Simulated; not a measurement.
Values are calculated unless marked as measured or tabulated.
Species: the berkelium ion Bk2+. Configuration: [Rn] 5f7.5 7p1.5 (fractional occupations, a model configuration). Code: a radial shooting solver on a logarithmic mesh with Libxc functionals. Model: Dirac Kohn-Sham, PBE, spin-unpolarised, spherical densities, point nucleus; open shells fill j = l - 1/2 first.

X-ray form factor f0, the Fourier transform of the density (f0(0) = 95):

sin(theta)/lambda (1/angstrom)  f0 (electrons)
0.05                                    93.756
0.1                                     90.590
0.15                                    86.492
0.2                                     82.051
0.25                                    77.517
0.3                                     73.075
0.4                                     65.040
0.5                                     58.424
0.6                                     52.979
0.8                                     44.405
1                                       37.900
1.25                                    31.637
1.5                                     26.629
2                                       19.337

Time and hardware: the run behind this took 0.33 s of wall time on one thread (processor not recorded).
